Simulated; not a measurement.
`B[SiH2][SbH][CH3]` + `CC(O)[SeH]` → `B[Se]C(C)O` + `[CH3][SbH][SiH3]`  (cleavage of the B–Si bond)

Computed with an electronic-structure code on PBE0-D4/def2-TZVP structures; ΔE is electronic, products minus reactants. CCSD(T)/CBS adds triple-zeta CCSD(T) − MP2 to the extrapolated MP2 energy (def2 sets, frozen cores). DFT in def2-TZVPP. B3LYP here is the variant with VWN-RPA as its local correlation; programs differ in this. Elements past krypton have def2 core potentials. For Sb, Se outer-core shells are correlated without core-valence functions, which leaves a few kJ/mol of doubt a bond. Scalar relativity is left out up to krypton. Each species was taken in one conformer, which may not be the lowest. Close contacts that the SMILES don't draw, and that count in the energies: H···B 1.38 Å in `B[SiH2][SbH][CH3]`.

`B[SiH2][SbH][CH3]`:

Cartesian coordinates in Å:
```
B 1.012 1.184 0.385
Si 0.869 0.341 -1.416
Sb -1.408 0.583 -0.327
C -1.296 -1.338 0.655
H 1.445 0.466 1.245
H 1.264 2.357 0.368
H 1.202 -1.089 -1.627
H 1.005 1.134 -2.661
H -0.241 1.344 0.946
H -1.798 -2.070 0.022
H -0.255 -1.626 0.791
H -1.800 -1.284 1.619
```

`CC(O)[SeH]`:

Z-matrix (Å, degrees):
```
C
C 1 1.511
H 1 1.090 2 111.1
H 1 1.097 2 110.0 3 119.7
H 1 1.092 2 110.5 3 -120.9
O 2 1.406 1 112.3 3 -179.7
Se 2 1.956 1 112.6 3 57.8
H 2 1.098 1 110.2 3 -55.7
H 6 0.963 2 107.9 1 46.9
H 7 1.469 2 94.2 1 53.8
```

`B[Se]C(C)O`:

```xyz
12

B    -1.412   -0.130   -2.016
Se   -0.097   -1.103   -1.076
C     0.401    0.222    0.340
C     0.453   -0.452    1.684
O     1.649    0.780    0.082
H    -1.716    0.966   -1.651
H    -1.909   -0.651   -2.965
H    -0.402    0.965    0.290
H     1.204   -1.245    1.687
H    -0.515   -0.882    1.940
H     0.729    0.282    2.444
H     1.615    1.249   -0.757
```

`[CH3][SbH][SiH3]`:

```xyz
10

C    -0.133   -0.584    1.643
Sb   -0.836   -1.178   -0.321
Si    0.575    0.587   -1.547
H    -0.153    0.498    1.757
H     0.885   -0.949    1.771
H    -0.773   -1.046    2.395
H    -2.180   -0.118   -0.304
H     0.106    0.738   -2.950
H     1.996    0.141   -1.573
H     0.513    1.911   -0.870
```

```json
{"level": "PBE-D4", "ΔE (kJ/mol)": "-66.2", "difference from CCSD(T)/CBS": "21.8"}
{"level": "r2SCAN-D4", "ΔE (kJ/mol)": "-78.7", "difference from CCSD(T)/CBS": "9.3"}
{"level": "PBE0-D4", "ΔE (kJ/mol)": "-74.3", "difference from CCSD(T)/CBS": "13.7"}
{"level": "B3LYP-D4", "ΔE (kJ/mol)": "-95.7", "difference from CCSD(T)/CBS": "-7.7"}
{"level": "ωB97X-V", "ΔE (kJ/mol)": "-91.7", "difference from CCSD(T)/CBS": "-3.7"}
{"level": "ωB97M-V", "ΔE (kJ/mol)": "-87.8", "difference from CCSD(T)/CBS": "0.2"}
{"level": "B2PLYP", "ΔE (kJ/mol)": "-98.3", "difference from CCSD(T)/CBS": "-10.3"}
{"level": "PBE", "ΔE (kJ/mol)": "-69.4", "difference from CCSD(T)/CBS": "18.6"}
{"level": "r2SCAN", "ΔE (kJ/mol)": "-79.2", "difference from CCSD(T)/CBS": "8.8"}
{"level": "PBE0", "ΔE (kJ/mol)": "-76.8", "difference from CCSD(T)/CBS": "11.2"}
{"level": "B3LYP", "ΔE (kJ/mol)": "-101.0", "difference from CCSD(T)/CBS": "-13.0"}
{"level": "HF/def2-TZVPP", "ΔE (kJ/mol)": "-153.2", "difference from CCSD(T)/CBS": "-65.2"}
{"level": "MP2/def2-TZVPP", "ΔE (kJ/mol)": "-87.3", "difference from CCSD(T)/CBS": "0.7"}
{"level": "SCS-MP2/def2-TZVPP", "ΔE (kJ/mol)": "-100.5", "difference from CCSD(T)/CBS": "-12.5"}
{"level": "CCSD/def2-TZVPP", "ΔE (kJ/mol)": "-100.4", "difference from CCSD(T)/CBS": "-12.4"}
{"level": "CCSD(T)/def2-TZVPP", "ΔE (kJ/mol)": "-92.5", "difference from CCSD(T)/CBS": "-4.5"}
{"level": "HF/def2-QZVPP", "ΔE (kJ/mol)": "-152.0", "difference from CCSD(T)/CBS": "-64.0"}
{"level": "MP2/def2-QZVPP", "ΔE (kJ/mol)": "-84.3", "difference from CCSD(T)/CBS": "3.7"}
{"level": "SCS-MP2/def2-QZVPP", "ΔE (kJ/mol)": "-98.0", "difference from CCSD(T)/CBS": "-10.0"}
{"level": "HF/CBS(def2)", "ΔE (kJ/mol)": "-151.9", "difference from CCSD(T)/CBS": "-63.9"}
{"level": "MP2/CBS(def2)", "ΔE (kJ/mol)": "-82.8", "difference from CCSD(T)/CBS": "5.2"}
{"level": "CCSD/CBS(def2)", "ΔE (kJ/mol)": "-95.9", "difference from CCSD(T)/CBS": "-7.9"}
{"level": "CCSD(T)/CBS", "ΔE (kJ/mol)": "-88.0", "difference from CCSD(T)/CBS": "0"}
```

Largest T1 diagnostic among the species: 0.014.

From PBE to PBE0 (25 % exact exchange), in def2-TZVPP and without D4, ΔE moves by −7.4 kJ/mol. The D4 term adds +5.3 kJ/mol with B3LYP and +2.5 kJ/mol with PBE0; it sums over pairs of atoms, weighted by their polarisabilities, and B3LYP, whose exchange is more repulsive, gets the larger term.

CCSD(T)/CBS has its own doubt, a few kJ/mol and more with outer-core shells, so smaller differences from it don't rank the levels.

Wall times of runs on species here (10 to 12 atoms): PBE-D4/def2-TZVPP single point (4 runs), 1.8 to 3.1 s each; B3LYP-D4/def2-TZVPP single point (4 runs), 3.1 to 6 s each; wB97X-V/def2-TZVPP single point (4 runs), 6 to 10 s each; wB97M-V/def2-TZVPP single point (4 runs), 8.5 to 15 s each; PBE0-D4/def2-TZVP relaxation (4 runs), 19 s to 4 min each; CCSD(T)/def2-TZVPP single point (4 runs), 77 s to 5.7 min each. They ran on 4 threads of Arm Neoverse V1 or Arm Neoverse V2. The hosts were shared, and the program was a development build.
